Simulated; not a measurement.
Species: Fr4+. Configuration: [Xe] 4f14 5d9.75 6s2 6p3 5f0.25 (fractional occupations, a model configuration).

Calculated with a radial shooting solver on a logarithmic mesh with Libxc functionals: Dirac Kohn-Sham, Wu-Cohen GGA, spin-unpolarised, spherical densities, finite nucleus; open shells are shared between the two j in proportion to 2j + 1; Fermi nuclear charge, rms radius 5.6951 fm.

Energy parts (eV):
| part | energy |
|---|---|
| total | -661578.31 |
| kinetic | 787571.85 |
| electron-nucleus | -1684790.11 |
| Hartree | 247339.46 |
| exchange-correlation | -11699.52 |

Orbitals (lengths in bohr, moments of r in powers of bohr; <r^-3> diverges for s and p1/2; r(max) is where P^2 peaks):
1s1/2: occ. 2; eigenvalue (eV) -101136.2; r(max) 0.008956; <r^4> 2.628e-07
2s1/2: occ. 2; eigenvalue (eV) -18519.78; r(max) 0.05278; <r^4> 0.00003666
2p1/2: occ. 2; eigenvalue (eV) -17840.76; r(max) 0.03815; <r^4> 0.00002126
2p3/2: occ. 4; eigenvalue (eV) -14931.75; r(max) 0.04646; <r^4> 0.00003694; <r^-3> 28880
3s1/2: occ. 2; eigenvalue (eV) -4599.540; r(max) 0.1486; <r^4> 0.001311
3p1/2: occ. 2; eigenvalue (eV) -4288.277; r(max) 0.1380; <r^4> 0.001122
3p3/2: occ. 4; eigenvalue (eV) -3628.246; r(max) 0.1546; <r^4> 0.001681; <r^-3> 6991
3d3/2: occ. 4; eigenvalue (eV) -3119.800; r(max) 0.1195; <r^4> 0.001082; <r^-3> 1236
3d5/2: occ. 6; eigenvalue (eV) -2982.228; r(max) 0.1239; <r^4> 0.001217; <r^-3> 980.8
4s1/2: occ. 2; eigenvalue (eV) -1144.572; r(max) 0.3322; <r^4> 0.02758
4p1/2: occ. 2; eigenvalue (eV) -1006.284; r(max) 0.3287; <r^4> 0.02852
4p3/2: occ. 4; eigenvalue (eV) -839.2491; r(max) 0.3617; <r^4> 0.04156; <r^-3> 1783
4d3/2: occ. 4; eigenvalue (eV) -614.6842; r(max) 0.3508; <r^4> 0.04553; <r^-3> 291.2
4d5/2: occ. 6; eigenvalue (eV) -583.5986; r(max) 0.3606; <r^4> 0.05072; <r^-3> 225.2
4f5/2: occ. 6; eigenvalue (eV) -289.9991; r(max) 0.3120; <r^4> 0.06244; <r^-3> 52.95
4f7/2: occ. 8; eigenvalue (eV) -282.3731; r(max) 0.3164; <r^4> 0.06596; <r^-3> 49.88
5s1/2: occ. 2; eigenvalue (eV) -262.6465; r(max) 0.7046; <r^4> 0.5591
5p1/2: occ. 2; eigenvalue (eV) -211.6726; r(max) 0.7305; <r^4> 0.7016
5p3/2: occ. 4; eigenvalue (eV) -175.6401; r(max) 0.8034; <r^4> 1.042; <r^-3> 381.9
5d3/2: occ. 3.9; eigenvalue (eV) -101.6270; r(max) 0.8908; <r^4> 2.055; <r^-3> 48.41
5d5/2: occ. 5.85; eigenvalue (eV) -96.5546; r(max) 0.9164; <r^4> 2.321; <r^-3> 36.90
5f5/2: occ. 0.107143; eigenvalue (eV) -27.8306; r(max) 1.407; <r^4> 29.74; <r^-3> 2.732
5f7/2: occ. 0.142857; eigenvalue (eV) -27.4640; r(max) 1.435; <r^4> 31.55; <r^-3> 2.533
6s1/2: occ. 2; eigenvalue (eV) -66.4531; r(max) 1.546; <r^4> 13.78
6p1/2: occ. 1; eigenvalue (eV) -52.3055; r(max) 1.701; <r^4> 21.50
6p3/2: occ. 2; eigenvalue (eV) -46.2096; r(max) 1.879; <r^4> 31.18; <r^-3> 64.83
6d3/2: occ. 0; eigenvalue (eV) -28.6300; r(max) 2.397; <r^4> 92.11; <r^-3> 6.587
6d5/2: occ. 0; eigenvalue (eV) -27.9344; r(max) 2.458; <r^4> 100.9; <r^-3> 5.137
7s1/2: occ. 0; eigenvalue (eV) -26.5201; r(max) 3.307; <r^4> 229.2

The highest occupied level is 5f7/2 at -27.464 eV. The configuration is held as typed, so some empty levels lie below it. The electron density at the nucleus is 4.084e+06 e/bohr^3. The density falls to 0.001 e/bohr^3 at r = 3.58 bohr. Summed over all electrons, <r^2> = 44.38 bohr^2, which gives a Langevin (diamagnetic) susceptibility term of -35.2 x 10^-6 cm^3/mol.

Cost: the run behind this needed 0.34 s of wall time on one thread (processor not recorded).
